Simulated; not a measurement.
**Molecular dynamics of ClGaH₇NSi**

Input file:

```yaml
crystal:
  periodic: [false, false, false]
  atoms:
    - { symbol: Ga, position_ang: [-0.013367, 0.376136, -0.109889] }
    - { symbol: Cl, position_ang: [-0.207482, -0.600168, 2.253037] }
    - { symbol: H, position_ang: [1.460774, 0.148625, -0.536609] }
    - { symbol: "N", position_ang: [-1.511293, 0.062272, -1.086397] }
    - { symbol: H, position_ang: [-2.437041, 0.208275, -0.7346] }
    - { symbol: H, position_ang: [-1.519993, -0.590596, -1.846002] }
    - { symbol: Si, position_ang: [-0.400279, 2.697602, 1.112546] }
    - { symbol: H, position_ang: [-1.845456, 3.015447, 1.187629] }
    - { symbol: H, position_ang: [0.27494, 3.115831, 2.362584] }
    - { symbol: H, position_ang: [0.203675, 3.433985, -0.027635] }
    - { symbol: H, position_ang: [-0.268578, 0.856489, 1.690638] }
basis:
  gaussian: { orbitals: def2-SVP }
hamiltonian:
  xc: hf
md:
  timestep: 0.5
  n_steps: 200
  ensemble: nve
  temperature: 300.0
  initial_velocities: maxwell_boltzmann
  seed: 4881
```

Command:

```bash
$ dft run input.yaml --threads 2 --pin off --max-ram 3072MiB --backend cpu --events-out ev --progress --plain --runs-dir out
```

It starts at the highest image of a converged band. Of that band: Beside the main top the profile has a ripple of under 15 meV (maxima at images 5, 7), which may be a very shallow well or noise. Neighbouring images differ by up to 2.2 eV, so the band resolves the path poorly. A vibrational analysis at the climbing image gives one clearly imaginary mode, 1483i cm⁻¹: a first-order saddle point.

Output, in part (one step line in 4, the closing report, with atoms numbered from 0):

```
md step     0: t =     0.00 fs  T =   300.0 K  F+E_penalty+E_count = -74277.28000387 eV  E_kin = 0.349002 eV  conserved = -74276.93100188 eV  (37 SCF iters)
md step     4: t =     2.00 fs  T =   229.7 K  F+E_penalty+E_count = -74277.19686910 eV  E_kin = 0.267208 eV  conserved = -74276.92966112 eV  (28 SCF iters)
md step     8: t =     4.00 fs  T =   210.6 K  F+E_penalty+E_count = -74277.17477232 eV  E_kin = 0.245034 eV  conserved = -74276.92973794 eV  (29 SCF iters)
md step    12: t =     6.00 fs  T =   263.2 K  F+E_penalty+E_count = -74277.23604550 eV  E_kin = 0.306209 eV  conserved = -74276.92983609 eV  (35 SCF iters)
md step    16: t =     8.00 fs  T =   359.5 K  F+E_penalty+E_count = -74277.34818432 eV  E_kin = 0.418278 eV  conserved = -74276.92990638 eV  (35 SCF iters)
md step    20: t =    10.00 fs  T =   523.3 K  F+E_penalty+E_count = -74277.53816954 eV  E_kin = 0.608740 eV  conserved = -74276.92942993 eV  (33 SCF iters)
md step    24: t =    12.00 fs  T =   796.9 K  F+E_penalty+E_count = -74277.85941601 eV  E_kin = 0.927058 eV  conserved = -74276.93235833 eV  (33 SCF iters)
md step    28: t =    14.00 fs  T =   819.4 K  F+E_penalty+E_count = -74277.88410773 eV  E_kin = 0.953219 eV  conserved = -74276.93088842 eV  (34 SCF iters)
md step    32: t =    16.00 fs  T =   859.4 K  F+E_penalty+E_count = -74277.93201619 eV  E_kin = 0.999775 eV  conserved = -74276.93224082 eV  (35 SCF iters)
md step    36: t =    18.00 fs  T =   763.3 K  F+E_penalty+E_count = -74277.81930002 eV  E_kin = 0.887954 eV  conserved = -74276.93134648 eV  (35 SCF iters)
md step    40: t =    20.00 fs  T =   734.5 K  F+E_penalty+E_count = -74277.78317829 eV  E_kin = 0.854478 eV  conserved = -74276.92870044 eV  (35 SCF iters)
md step    44: t =    22.00 fs  T =  1094.8 K  F+E_penalty+E_count = -74278.20796451 eV  E_kin = 1.273653 eV  conserved = -74276.93431140 eV  (33 SCF iters)
md step    48: t =    24.00 fs  T =  1080.3 K  F+E_penalty+E_count = -74278.18489687 eV  E_kin = 1.256727 eV  conserved = -74276.92817026 eV  (35 SCF iters)
md step    52: t =    26.00 fs  T =  1372.2 K  F+E_penalty+E_count = -74278.52890545 eV  E_kin = 1.596281 eV  conserved = -74276.93262455 eV  (34 SCF iters)
md step    56: t =    28.00 fs  T =  1462.0 K  F+E_penalty+E_count = -74278.63252900 eV  E_kin = 1.700791 eV  conserved = -74276.93173793 eV  (33 SCF iters)
md step    60: t =    30.00 fs  T =  1327.3 K  F+E_penalty+E_count = -74278.47369207 eV  E_kin = 1.544061 eV  conserved = -74276.92963145 eV  (35 SCF iters)
md step    64: t =    32.00 fs  T =  1385.9 K  F+E_penalty+E_count = -74278.54129789 eV  E_kin = 1.612280 eV  conserved = -74276.92901764 eV  (34 SCF iters)
md step    68: t =    34.00 fs  T =  1728.8 K  F+E_penalty+E_count = -74278.94317562 eV  E_kin = 2.011141 eV  conserved = -74276.93203457 eV  (33 SCF iters)
md step    72: t =    36.00 fs  T =  1829.0 K  F+E_penalty+E_count = -74279.06061939 eV  E_kin = 2.127711 eV  conserved = -74276.93290853 eV  (33 SCF iters)
md step    76: t =    38.00 fs  T =  1704.8 K  F+E_penalty+E_count = -74278.91092467 eV  E_kin = 1.983224 eV  conserved = -74276.92770101 eV  (34 SCF iters)
md step    80: t =    40.00 fs  T =  2033.2 K  F+E_penalty+E_count = -74279.29882666 eV  E_kin = 2.365251 eV  conserved = -74276.93357587 eV  (35 SCF iters)
md step    84: t =    42.00 fs  T =  2048.7 K  F+E_penalty+E_count = -74279.31491462 eV  E_kin = 2.383379 eV  conserved = -74276.93153595 eV  (34 SCF iters)
md step    88: t =    44.00 fs  T =  1880.3 K  F+E_penalty+E_count = -74279.11669581 eV  E_kin = 2.187469 eV  conserved = -74276.92922662 eV  (34 SCF iters)
md step    92: t =    46.00 fs  T =  1986.2 K  F+E_penalty+E_count = -74279.24014219 eV  E_kin = 2.310677 eV  conserved = -74276.92946513 eV  (36 SCF iters)
md step    96: t =    48.00 fs  T =  2274.4 K  F+E_penalty+E_count = -74279.57957423 eV  E_kin = 2.645954 eV  conserved = -74276.93362030 eV  (34 SCF iters)
md step   100: t =    50.00 fs  T =  2117.6 K  F+E_penalty+E_count = -74279.39425330 eV  E_kin = 2.463439 eV  conserved = -74276.93081432 eV  (34 SCF iters)
md step   104: t =    52.00 fs  T =  2020.9 K  F+E_penalty+E_count = -74279.28071618 eV  E_kin = 2.350955 eV  conserved = -74276.92976085 eV  (34 SCF iters)
md step   108: t =    54.00 fs  T =  2159.7 K  F+E_penalty+E_count = -74279.44523104 eV  E_kin = 2.512484 eV  conserved = -74276.93274657 eV  (32 SCF iters)
md step   112: t =    56.00 fs  T =  1981.9 K  F+E_penalty+E_count = -74279.23681834 eV  E_kin = 2.305577 eV  conserved = -74276.93124124 eV  (32 SCF iters)
md step   116: t =    58.00 fs  T =  1682.8 K  F+E_penalty+E_count = -74278.88694631 eV  E_kin = 1.957640 eV  conserved = -74276.92930622 eV  (27 SCF iters)
md step   120: t =    60.00 fs  T =  1634.6 K  F+E_penalty+E_count = -74278.83097693 eV  E_kin = 1.901634 eV  conserved = -74276.92934300 eV  (27 SCF iters)
md step   124: t =    62.00 fs  T =  1840.7 K  F+E_penalty+E_count = -74279.07280023 eV  E_kin = 2.141336 eV  conserved = -74276.93146471 eV  (32 SCF iters)
md step   128: t =    64.00 fs  T =  1888.3 K  F+E_penalty+E_count = -74279.12938102 eV  E_kin = 2.196768 eV  conserved = -74276.93261323 eV  (33 SCF iters)
md step   132: t =    66.00 fs  T =  1743.7 K  F+E_penalty+E_count = -74278.95642814 eV  E_kin = 2.028555 eV  conserved = -74276.92787282 eV  (24 SCF iters)
md step   136: t =    68.00 fs  T =  2060.2 K  F+E_penalty+E_count = -74279.32890303 eV  E_kin = 2.396674 eV  conserved = -74276.93222915 eV  (23 SCF iters)
md step   140: t =    70.00 fs  T =  2234.8 K  F+E_penalty+E_count = -74279.53209431 eV  E_kin = 2.599777 eV  conserved = -74276.93231765 eV  (32 SCF iters)
md step   144: t =    72.00 fs  T =  2094.1 K  F+E_penalty+E_count = -74279.36615297 eV  E_kin = 2.436180 eV  conserved = -74276.92997266 eV  (34 SCF iters)
md step   148: t =    74.00 fs  T =  2067.3 K  F+E_penalty+E_count = -74279.33431819 eV  E_kin = 2.404962 eV  conserved = -74276.92935663 eV  (24 SCF iters)
md step   152: t =    76.00 fs  T =  2290.2 K  F+E_penalty+E_count = -74279.59517453 eV  E_kin = 2.664283 eV  conserved = -74276.93089165 eV  (24 SCF iters)
md step   156: t =    78.00 fs  T =  2427.1 K  F+E_penalty+E_count = -74279.75714442 eV  E_kin = 2.823502 eV  conserved = -74276.93364202 eV  (23 SCF iters)
md step   160: t =    80.00 fs  T =  2167.5 K  F+E_penalty+E_count = -74279.44997091 eV  E_kin = 2.521563 eV  conserved = -74276.92840794 eV  (24 SCF iters)
md step   164: t =    82.00 fs  T =  2288.4 K  F+E_penalty+E_count = -74279.59347952 eV  E_kin = 2.662139 eV  conserved = -74276.93134037 eV  (24 SCF iters)
md step   168: t =    84.00 fs  T =  2440.1 K  F+E_penalty+E_count = -74279.77105683 eV  E_kin = 2.838667 eV  conserved = -74276.93238943 eV  (24 SCF iters)
md step   172: t =    86.00 fs  T =  2273.3 K  F+E_penalty+E_count = -74279.57546300 eV  E_kin = 2.644563 eV  conserved = -74276.93090013 eV  (23 SCF iters)
md step   176: t =    88.00 fs  T =  2060.8 K  F+E_penalty+E_count = -74279.32651307 eV  E_kin = 2.397425 eV  conserved = -74276.92908781 eV  (23 SCF iters)
md step   180: t =    90.00 fs  T =  2101.7 K  F+E_penalty+E_count = -74279.37525387 eV  E_kin = 2.445004 eV  conserved = -74276.93025006 eV  (24 SCF iters)
md step   184: t =    92.00 fs  T =  2200.9 K  F+E_penalty+E_count = -74279.49295062 eV  E_kin = 2.560420 eV  conserved = -74276.93253095 eV  (24 SCF iters)
md step   188: t =    94.00 fs  T =  1989.9 K  F+E_penalty+E_count = -74279.24594410 eV  E_kin = 2.314967 eV  conserved = -74276.93097710 eV  (37 SCF iters)
md step   192: t =    96.00 fs  T =  1825.9 K  F+E_penalty+E_count = -74279.05253307 eV  E_kin = 2.124125 eV  conserved = -74276.92840767 eV  (35 SCF iters)
md step   196: t =    98.00 fs  T =  2040.6 K  F+E_penalty+E_count = -74279.30656476 eV  E_kin = 2.373941 eV  conserved = -74276.93262411 eV  (34 SCF iters)
md step   200: t =   100.00 fs  T =  1994.1 K  F+E_penalty+E_count = -74279.25128935 eV  E_kin = 2.319793 eV  conserved = -74276.93149589 eV  (38 SCF iters)
Total energy: -74279.25128935 eV, -2729.7121365986 hartree
Atom 0 at     0.051665    -0.250164    -0.165990 Å, force     0.281144    -0.892111     2.631754 eV/Å
Atom 1 at    -0.180478    -1.270676     2.063561 Å, force     0.234596     1.081340    -2.268309 eV/Å
Atom 2 at     1.532990     0.094296    -0.581561 Å, force    -0.488541    -0.182138     0.054001 eV/Å
Atom 3 at    -1.500165     0.063466    -1.012248 Å, force     0.278120    -0.400640    -1.746759 eV/Å
Atom 4 at    -2.428574    -0.116941    -0.694655 Å, force    -0.071932    -0.133743     0.368819 eV/Å
Atom 5 at    -1.451049    -0.143956    -2.018851 Å, force    -0.231659     0.527595     0.965501 eV/Å
Atom 6 at    -0.582747     4.783012     1.430267 Å, force     0.299690    -0.150195     2.162206 eV/Å
Atom 7 at    -2.035601     5.087717     1.274301 Å, force     0.346841     0.226406    -0.173837 eV/Å
Atom 8 at     0.259078     5.922899     2.024809 Å, force    -0.727471    -0.449063    -0.592886 eV/Å
Atom 9 at     0.029745     4.394329     0.140095 Å, force    -0.072730    -0.274622     0.119523 eV/Å
Atom 10 at    -0.556907     3.731020     2.613213 Å, force     0.151940     0.647171    -1.520013 eV/Å
Dipole moment:    -0.102565     0.196872    -0.969375 e Å
```

All steps were run. The conserved energy stayed within 0.33 meV per atom of its start (net change -0.045 meV per atom), so the integration is sound. The kinetic energy rose, since the run started high on the potential surface and went downhill. It ends in pieces (ClGaH3N + H4Si), so much of that is their flight and rotation, not heat. A run of 0.1 ps of so small a system gives no equilibrium averages. The orbitals stay closed-shell, which can raise the energy where a bond breaks towards radicals; this wasn't checked here.

Between its relaxed ends the band would form Ga1–Si7, Cl2–H11 and break Ga1–Cl2, Si7–H11. These pairs go: Ga1–Si7 2.65 → 5.32 Å, Cl2–H11 1.56 → 5.05 Å, Ga1–Cl2 2.56 → 2.46 Å, Si7–H11 1.93 → 1.58 Å. In the last frame they stand as before the step (other bonds may differ from the relaxed reactants and products). Also parted: Ga1–H11 1.88 → 4.89 Å. It ends as ClGaH3N + H4Si. Pairs count as bonded within 1.25 times the sum of covalent radii (0.12 Å more for H–H).

Last frame:

```xyz
11
Properties=species:S:1:pos:R:3
Ga 0.052 -0.250 -0.166
Cl -0.180 -1.271 2.064
H 1.533 0.094 -0.582
N -1.500 0.064 -1.012
H -2.429 -0.117 -0.695
H -1.451 -0.144 -2.019
Si -0.583 4.783 1.430
H -2.036 5.088 1.274
H 0.259 5.923 2.025
H 0.030 4.394 0.140
H -0.557 3.731 2.613
```

The run took 6.4 min on 2 threads of Arm Neoverse V2, with other jobs on the host, peak memory 0.28 GiB.
